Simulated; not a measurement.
Start from `[SiH3][AlH][CH2]CCl` and change one atom or group to get `C=CCCCl`.

PBE0-D4/def2-TZVP geometries, multiplicity 1. Each molecule was computed in one conformer, which needn't be the lowest.

```json
{"property": "HOMO energy (ωB97M-V/def2-TZVPP) / eV", "`[SiH3][AlH][CH2]CCl`": "-9.57"}
{"property": "size of the dipole moment (ωB97M-V/def2-TZVPP) / D", "`[SiH3][AlH][CH2]CCl`": "1.79"}
{"property": "LUMO energy (B3LYP/def2-TZVPP) / eV", "`[SiH3][AlH][CH2]CCl`": "-2.24"}
{"property": "size of the dipole moment (B3LYP/def2-TZVPP) / D", "`[SiH3][AlH][CH2]CCl`": "1.80"}
{"property": "HOMO–LUMO gap (PBE/def2-TZVPP) / eV", "`[SiH3][AlH][CH2]CCl`": "3.62"}
{"property": "LUMO energy (ωB97M-V/def2-TZVPP) / eV", "`[SiH3][AlH][CH2]CCl`": "-0.43"}
```

(1) Give the same properties after the change, and the shifts. (Best estimate.)

Answers

(1) Computed: 
```json
{"property": "HOMO energy (ωB97M-V/def2-TZVPP) / eV", "`C=CCCCl`": "-9.91", "shift": "-0.34"}
{"property": "size of the dipole moment (ωB97M-V/def2-TZVPP) / D", "`C=CCCCl`": "1.85", "shift": "0.06"}
{"property": "LUMO energy (B3LYP/def2-TZVPP) / eV", "`C=CCCCl`": "-0.14", "shift": "2.10"}
{"property": "size of the dipole moment (B3LYP/def2-TZVPP) / D", "`C=CCCCl`": "1.84", "shift": "0.04"}
{"property": "HOMO–LUMO gap (PBE/def2-TZVPP) / eV", "`C=CCCCl`": "5.58", "shift": "1.96"}
{"property": "LUMO energy (ωB97M-V/def2-TZVPP) / eV", "`C=CCCCl`": "2.17", "shift": "2.60"}
```

With PBE0 the HOMO falls by 0.08 eV and the LUMO rises by 2.17 eV, so the gap widens by about 2.25 eV. PBE moves the HOMO by -0.07 eV and ωB97M-V by -0.34 eV. Dipoles are sizes alone; their direction can turn.

B3LYP here is the variant with VWN-RPA as its local correlation; programs differ in this.

Positive LUMOs are unbound, so they and the gaps depend on the basis.

Wall times of runs on species here (12 to 13 atoms): PBE0-D4/def2-TZVPP single point (2 runs), 3 to 4.9 s each; B97M-V/def2-TZVPP single point, 9 s; wB97M-V/def2-TZVPP single point (2 runs), 11 to 18 s each; PBE0-D4/def2-TZVP relaxation (2 runs), 27 to 36 s each; PBE0-D4/def2-TZVP vibrational analysis, 2.8 min. They ran on 4 threads of Arm Neoverse V1. The hosts were shared, and the program was a development build.
